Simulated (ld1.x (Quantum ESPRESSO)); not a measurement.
# PBE RRKJ dataset for lawrencium (Lr), scalar-relativistic all-electron reference.

Input for ld1.x (Quantum ESPRESSO) 7.5:

```
&input
   title='Lr', zed=103., rel=1, dft='PBE', iswitch=3,
   config='[Rn] 5f14 6d0 7s2 7p1',
   nld=4, rlderiv=3.55, eminld=-7.0, emaxld=5.0, deld=0.02
 /
 &inputp
   pseudotype=2, tm=.false., rho0=0.005, lloc=-2, rcloc=1.30,
   nlcc=.false.,
   file_pseudopw='Lr.UPF', file_wfcaegen='ae.wfc', file_wfcncgen='nc.wfc', file_beta='beta', file_chi='chi'
 /
4
6S  1  0   2.00   0.00  1.85  1.85  0.0
6P  2  1   6.00   0.00  1.55  1.55  0.0
6D  3  2   0.00   0.00  3.25  3.25  0.0
5F  4  3  14.00   0.00  1.45  1.45  0.0
 &test
   configts(1)='5f14 6s2 6p6 6d0 7s2 7p1'
 /
```

Command:

```bash
ld1.x < Lr.in > Lr.out
```

Resulting log (shortened: banner, matrices, multipoles, cross overlaps and the repeated all-electron block are left out):

```
[... start of the log left out ...]
     s(5S/5S) =  1.000000  <r> =   0.5343  <r2> =    0.3191  r(max) =   0.5106
     s(5P/5P) =  1.000000  <r> =   0.6104  <r2> =    0.4182  r(max) =   0.5786
     s(4D/4D) =  1.000000  <r> =   0.3012  <r2> =    0.1042  r(max) =   0.2802
     s(6S/6S) =  1.000000  <r> =   1.1697  <r2> =    1.5294  r(max) =   1.0674
     s(5D/5D) =  1.000000  <r> =   0.7020  <r2> =    0.5596  r(max) =   0.6394
     s(4F/4F) =  1.000000  <r> =   0.2897  <r2> =    0.0972  r(max) =   0.2382
     s(6P/6P) =  1.000000  <r> =   1.5027  <r2> =    2.5489  r(max) =   1.3202
     s(5F/5F) =  1.000000  <r> =   0.9899  <r2> =    1.1955  r(max) =   0.7617
     s(6D/6D) =  1.000000  <r> =   2.8883  <r2> =   10.2203  r(max) =   2.0193
     s(7S/7S) =  1.000000  <r> =   3.3265  <r2> =   12.5387  r(max) =   2.8300
     s(7P/7P) =  1.000000  <r> =   5.2211  <r2> =   31.4022  r(max) =   4.2749

     ------------------------ End of All-electron run ------------------------

     --------------------- Generating NC pseudopotential ---------------------

      Generating local potential from pseudized AE potential:
      Matching radius rcloc =   1.3000
      Enforcing V''(0)=0 (lloc=-2)

      Local pseudo, rcloc= 1.304 Estimated cut-off energy=    18.97 Ry

      Wfc   6S  rcut= 1.850  Estimated cut-off energy=       16.25 Ry
      Using 4 Bessel functions for this wfc, rho(0) = 0.005
      This function has    0 nodes for 0 < r <    1.850

      Wfc   6P  rcut= 1.553  Estimated cut-off energy=       73.49 Ry
     l=   1 Node at 0.40263333
      This function has    1 nodes for 0 < r <    1.553

 %%%%%%%%%%%%%%%%%%%%%%%%%%%%%%%%%%%%%%%%%%%%%%%%%%%%%%%%%%%%%%%%%%%%%%%%%%%%%%
     Error in routine compute_phi (1):
     phi has nodes before r_c
 %%%%%%%%%%%%%%%%%%%%%%%%%%%%%%%%%%%%%%%%%%%%%%%%%%%%%%%%%%%%%%%%%%%%%%%%%%%%%%

     stopping ...
```

The run stopped because the RRKJ expansion in Bessel functions gave a pseudo-wave with a node inside its radius.

The run took about 0.14 s on one core of a shared server CPU.
